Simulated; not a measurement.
Born–Oppenheimer molecular dynamics of CH4BNSSi (9 atoms, charge 0, multiplicity 1). It starts from a relaxed structure.

Theory: UKS PBE0-D4/STO-3G.

| Item | Value |
| --- | --- |
| ensemble | NVT, Nosé–Hoover chain |
| time step | 0.25 fs |
| steps asked | 207 |
| set temperature | 2000 K |
| thermostat | time constant 100 fs, chain length 1 |
| seed | 472792 |

First frame:

```xyz
9
Properties=species:S:1:pos:R:3
B -1.265 0.653 0.560
Si 0.216 -0.608 0.790
S 0.928 -1.471 -1.057
C 1.170 0.008 -1.878
N 1.351 1.022 -2.486
H -1.759 0.861 -0.483
H -1.693 1.219 1.495
H -0.196 -1.748 1.579
H 1.337 0.017 1.462
```

**Question.** What does the run give?

**Answer.** The run went to its last step.

```json
{
  "steps done": "207",
  "time covered": "51.75 fs",
  "mean temperature over the second half": "1083 K",
  "spread of the potential energy over the second half": "20.9 meV per atom",
  "mean potential energy of the second half above the start": "99.5 meV per atom"
}
```

The conserved energy stayed within 0.29 meV per atom of its start (net change 0.09 meV per atom), so the integration is sound. The mean temperature of the second half is 46 % below the set value. A run of 0.052 ps of so small a system gives no equilibrium averages. Limits of this set-up: minimal basis.

**Question.** What happens to the structure?

**Answer.** The same pairs are bonded in the first frame and the last. Pairs count as bonded within 1.25 times the sum of covalent radii (0.12 Å more for H–H). This is one draw of velocities; another would differ in detail.

**Question.** How do temperature and energy run in time?

**Answer.** 
```
time (fs)  T (K)  potential energy less start (eV)  conserved less start (meV/atom)
        0   2000                             0.000                             0.00
     4.25   1436                             0.512                             0.08
      8.5    590                             1.279                             0.23
    12.75   1015                             0.896                             0.07
       17   1045                             0.874                             0.11
    21.25    867                             1.043                             0.18
     25.5   1117                             0.823                             0.06
    29.75    861                             1.064                             0.12
       34    775                             1.153                             0.19
    38.25   1300                             0.691                             0.08
     42.5   1475                             0.551                             0.08
    46.75   1010                             0.995                             0.22
       51   1187                             0.854                             0.07
```

Run time: 8.6 min on 1 thread of Arm Neoverse V2 (shared host), peak memory 0.13 GiB.
